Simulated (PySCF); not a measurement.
**Ionisation energy of Rn²⁺ by level of theory**

Rn²⁺ [Xe] 4f14 5d10 6s2 6p4 (3P) → Rn³⁺ [Xe] 4f14 5d10 6s2 6p3 (4S), as a difference of total energies. Calculation: PySCF 2.14, in aug-cc-pVQZ-DK3 (10s9p7d4f2g, 118 functions); scalar relativity by spin-free X2C-1e. The calculations carry no spin-orbit coupling.

```
method  ionisation energy (eV)
   UHF                  27.535
PBEsol                  28.685
   M06                  28.648
```

Spin-orbit coupling is strong in these open shells (close to jj coupling). The scalar numbers leave it out and a first-order estimate fails, so it can dominate the gap to the real levels.

For comparison: 29.4 ± 1 eV (semi-empirical (NIST evaluation); NIST Atomic Spectra Database, ionization energies).
